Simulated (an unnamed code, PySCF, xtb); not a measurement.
Reaction R1 + R2 → P1, each structure at its B3LYP-D3(BJ)/def2-SVP stationary point, reached from a drawn start (curvature not checked).
R1: C4H9F5O6Si2 (SMILES O[Si](O)(O)O[Si](O)(O)CCC(F)(F)C(F)(F)F), charge 0, multiplicity 1.
P1, C4H11F5O7Si2 (SMILES O.O[Si](O)(O)O[Si](O)(O)CCC(F)(F)C(F)(F)F) (charge 0, multiplicity 1):
```xyz
29

O     -0.05579    -1.18928     1.00891
Si    -0.40432     0.14589     0.04256
O     -0.22504     1.56931     0.85407
C      0.66585     0.19711    -1.48756
C      2.05603     0.82912    -1.33032
C      3.00751    -0.00876    -0.50563
F      3.09841    -1.27280    -0.98919
F      2.56990    -0.11501     0.79308
C      4.44389     0.55412    -0.42766
F      5.21236    -0.21408     0.34111
F      4.42667     1.79018     0.07972
F      4.97963     0.60614    -1.65247
O     -1.98281    -0.10186    -0.38448
Si    -3.41483     0.28130     0.35714
O     -4.47539     1.01638    -0.66691
O     -4.12462    -1.03654     0.99850
O     -2.92693     1.43052     1.47492
H      0.84163    -1.19989     1.36842
H     -1.04797     1.82312     1.31509
H      0.75164    -0.81510    -1.91367
H      0.09800     0.79307    -2.22063
H      2.53346     0.97209    -2.31210
H      1.98632     1.81573    -0.84837
H     -5.14549     0.43420    -1.04370
H     -3.49334    -1.74044     1.30635
H     -3.62408     1.84348     1.99821
O     -2.20395    -2.79771     1.56569
H     -2.16544    -3.34828     0.77122
H     -1.38152    -2.26192     1.50761
```
R2: H2O (SMILES O), charge 0, multiplicity 1.

```
level                     reaction energy (kcal/mol)
------------------------  --------------------------
GFN1-xTB                                      -13.97
GFN2-xTB                                      -12.35
HF/cc-pV(D+d)Z                                -10.94
HF/cc-pV(T+d)Z                                 -7.76
PBE/def2-TZVPP                                -12.74
PBE-D3(BJ)/def2-TZVPP                         -14.20
PBE-D4/def2-TZVPP                             -14.49
r2SCAN/def2-TZVPP                             -12.75
r2SCAN-D3(BJ)/def2-TZVPP                      -13.38
r2SCAN-D4/def2-TZVPP                          -13.40
B3LYP/def2-TZVPP                              -11.46
B3LYP-D3(BJ)/def2-TZVPP                       -13.68
B3LYP-D4/def2-TZVPP                           -14.09
PBE0/def2-TZVPP                               -12.08
PBE0-D3(BJ)/def2-TZVPP                        -13.47
PBE0-D4/def2-TZVPP                            -13.69
wB97X-V/def2-TZVPP                            -12.44
wB97M-V/def2-TZVPP                            -12.50
MP2/cc-pV(D+d)Z                               -16.28
MP2/cc-pV(T+d)Z                               -13.48
SCS-MP2/cc-pV(D+d)Z                           -15.03
SCS-MP2/cc-pV(T+d)Z                           -12.03
```

P less R. No zero-point or thermal terms. One arrangement of each flexible species, with no search for the lowest. No counterpoise correction.

Cores are frozen in the correlated methods.

Codes used: unnamed code (Gaussian orbitals); PySCF for the D3/D4 terms; xtb for the GFN methods. No computed number here is a measurement.

The unnamed code is an electronic-structure program.
